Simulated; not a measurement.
Coupled-cluster diagnostics for Mo(CH)F3 (CHF3Mo).

Geometry of the singlet (PBE-D4/def2-SVP):

```tsv
atom	x (Å)	y (Å)	z (Å)
Mo1	-0.503	-0.064	-0.155
C2	1.132	0.140	0.348
H3	2.176	0.276	0.670
F4	-1.197	1.660	-0.159
F5	-1.240	-1.179	1.137
F6	-0.368	-0.834	-1.841
```

In the def2 sets Mo takes a core potential; there is no spin–orbit coupling. Correlated methods freeze 4 core orbitals; core or outer-core shells of Mo are correlated, in sets that lack core-valence functions.

**Question.** Estimate the CCSD(T) correlation energy, the shares of MP2 and (T), T1 and the reference's ⟨S²⟩ for: charge 0, singlet, own geometry in def2-TZVPP; and the rough time on 4 threads of Arm Neoverse V2 on a shared host.

**Answer.** 
```
                          state       basis  correlation (eV)  MP2 share (%)  (T) share (%)     T1  ⟨S²⟩ (pure)  wall time                  remarks
charge 0, singlet, own geometry  def2-TZVPP           -41.163           99.3            4.8  0.022  0.00 (0.00)    2.2 min  restricted SCF unstable
```
Customary marks for T1 are 0.02 (closed shells), 0.045 (open shells) and about 0.05 (3d metals). T1 exceeds 0.02 in 1 of 1 rows and 0.045 in 0; the higher it lies, the less the single-reference result can be trusted.
